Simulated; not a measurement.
Species: AlNOH$_{6}$, charge 0, singlet. AlNOH6 (SMILES N.[OH][AlH2]).
B3LYP-D3(BJ)/def2-TZVP minimum from the program:
```xyz
9

Al    -0.4443    -0.2259     0.5379
H      0.2179    -1.0461     1.7349
H     -1.9527    -0.5637     0.1448
O      0.1121     1.4030     0.2727
H     -0.1185     2.1555     0.8157
N      0.6146    -0.8643    -1.1012
H      1.0486    -0.0045    -1.4328
H      0.0365    -1.2441    -1.8438
H      1.3450    -1.5350    -0.8852
```
Charge 0, spin multiplicity 1.

Total energies in cc-pV(D+d)Z, 20 correlated electrons, 7 frozen orbitals. Open shells are spin-unrestricted; no spin-orbit coupling. Correlated methods leave the cores frozen. No relativity.

```tsv
method	program	energy (Eh)	minus CCSDT(Q) (mEh)
HF	unnamed code	-374.81196	499.74
MP2	unnamed code	-375.26514	46.55
CCSD	unnamed code	-375.30053	11.17
CCSD(T)	unnamed code	-375.30998	1.71
CCSDT(Q)	unnamed code	-375.31169	0.00
```

Rough core times of the program's runs on a shared machine: CCSD(T) under 20 s, CCSDT(Q) 8 min.
